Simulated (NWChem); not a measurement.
```json
[
 {"": "A", "SMILES": "[Zn]([Cl])[I]", "formula": "ZnICl", "geometry optimised at": "PBE0/def2-SVP"},
 {"": "B", "SMILES": "[Zn]([F])[Cl]", "formula": "ZnClF", "geometry optimised at": "PBE0/def2-SVP"},
 {"": "C", "SMILES": "[Cl][ZnH]", "formula": "ZnHCl", "geometry optimised at": "PBE0/def2-SVP"},
 {"": "D", "SMILES": "[Cl][Zn][Br]", "formula": "ZnBrCl", "geometry optimised at": "PBE0/def2-SVP"}
]
```

Task: Rank by lowest singlet excitation energy, lowest first, as NWChem gives it at PBE/def2-SVPD, TDA; def2 core potentials past Kr.

Result: A (4.35 eV), D (4.89 eV), B (5.34 eV), C (6.21 eV)
